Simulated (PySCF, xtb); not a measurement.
cyclobutene (C4H6), SMILES C1=CCC1.

GFN2-xTB (xtb) at its own geometry gives an orbital gap of 5.17 eV and a dipole moment of 0.41 D.

Geometry: B3LYP-D3(BJ)/def2-SVP.

Task: What does PBE/def2-TZVP (PySCF) give? (An estimate is asked for; the answer gives what the named calculation found.)

Result: gap 5.40 eV (levels -6.03 and -0.62 eV), dipole 0.18 D.
